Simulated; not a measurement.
Reactions of C$_{3}$H$_{9}$BO (`CBCCO`).

Calculated with an electronic-structure code (gas phase, PBE0-D4/def2-TZVP geometries, no zero-point term in ΔE). CCSD(T)/CBS is the MP2 limit (def2-TZVPP, def2-QZVPP) plus CCSD(T) − MP2 in def2-TZVPP, frozen cores. This one scheme is used for every species. Functionals use def2-TZVPP. Triplets are unrestricted, without spin–orbit coupling. For Na, Se outer-core shells are correlated without core-valence functions, which leaves a few kJ/mol of doubt a bond. Scalar relativity is left out up to krypton. One conformer a species, not always the lowest. Close contacts that the SMILES don't draw, and that count in the energies: O···B 1.66 Å in `BC(C)(C)O`.

```json
{"reaction": "`CBCCO` + `C1[SiH2][SiH2]1` → `CBC1[SiH2][SiH2]1` + `CCO`", "r2SCAN-D4 (kcal/mol)": "-13.2", "ωB97M-V (kcal/mol)": "-12.9", "PBE0-D4 (kcal/mol)": "-13.4", "CCSD(T)/CBS(def2) (kcal/mol)": "-13.6"}
{"reaction": "`CBCCO` + NH₃ → `CBCN` + CH₃OH", "r2SCAN-D4 (kcal/mol)": "12.9", "ωB97M-V (kcal/mol)": "12.7", "PBE0-D4 (kcal/mol)": "12.3", "CCSD(T)/CBS(def2) (kcal/mol)": "13.3"}
{"reaction": "`CBCCO` + `N=C[SeH]` → `C/N=C/[SeH]` + `BCCO`", "r2SCAN-D4 (kcal/mol)": "17.0", "ωB97M-V (kcal/mol)": "16.7", "PBE0-D4 (kcal/mol)": "16.4", "CCSD(T)/CBS(def2) (kcal/mol)": "16.2"}
{"reaction": "`CBCCO` → `BCC(C)O`", "r2SCAN-D4 (kcal/mol)": "9.5", "ωB97M-V (kcal/mol)": "8.6", "PBE0-D4 (kcal/mol)": "9.5", "CCSD(T)/CBS(def2) (kcal/mol)": "7.9"}
{"reaction": "`CBCCO` + `O=CO` → `CBOC=O` + `CCO`", "r2SCAN-D4 (kcal/mol)": "-25.6", "ωB97M-V (kcal/mol)": "-25.9", "PBE0-D4 (kcal/mol)": "-24.7", "CCSD(T)/CBS(def2) (kcal/mol)": "-26.4"}
{"reaction": "`CBCCO` → `[CH2]` (triplet) + `CBCO`", "r2SCAN-D4 (kcal/mol)": "100.8", "ωB97M-V (kcal/mol)": "106.9", "PBE0-D4 (kcal/mol)": "105.6", "CCSD(T)/CBS(def2) (kcal/mol)": "106.8"}
{"reaction": "`CBCCO` + `[Na][SH]` → `C[S][Na]` + `BCCO`", "r2SCAN-D4 (kcal/mol)": "23.3", "ωB97M-V (kcal/mol)": "22.5", "PBE0-D4 (kcal/mol)": "22.4", "CCSD(T)/CBS(def2) (kcal/mol)": "22.1"}
{"reaction": "`CBCCO` → `BC(C)(C)O`", "r2SCAN-D4 (kcal/mol)": "5.2", "ωB97M-V (kcal/mol)": "5.6", "PBE0-D4 (kcal/mol)": "6.0", "CCSD(T)/CBS(def2) (kcal/mol)": "5.9"}
{"reaction": "`CBCCO` + `OCCO` → `OCCOCCO` + `BC`", "r2SCAN-D4 (kcal/mol)": "18.9", "ωB97M-V (kcal/mol)": "18.3", "PBE0-D4 (kcal/mol)": "19.2", "CCSD(T)/CBS(def2) (kcal/mol)": "18.4"}
{"reaction": "`CBCCO` + H₂ → `BCCO` + CH₄", "r2SCAN-D4 (kcal/mol)": "-3.0", "ωB97M-V (kcal/mol)": "-3.8", "PBE0-D4 (kcal/mol)": "-3.5", "CCSD(T)/CBS(def2) (kcal/mol)": "-3.9"}
```

Largest T1 diagnostic: 0.016, for `O=CO`.

Wall-clock times of runs on species here (2 to 17 atoms): PBE0-D4/def2-TZVPP single point (23 runs), 0.05 to 13 s each on 2 to 4 threads, plus one NVIDIA H100 GPU for one of the runs; wB97M-V/def2-TZVPP single point (23 runs), 0.15 to 15 s each on 2 to 4 threads, plus one NVIDIA H100 GPU for one of the runs; PBE0-D4/def2-TZVP relaxation (23 runs), 0.15 to 70 s each on 2 to 4 threads, plus one NVIDIA H100 GPU for one of the runs; PBE0-D4/def2-TZVP vibrational analysis (19 runs), 0.15 s to 3.6 min each on 2 to 4 threads. They ran on various AMD EPYC, Arm Neoverse and Intel Xeon processors (where recorded). Some hosts and some GPUs were shared, so the times are rough. The program was a development build.
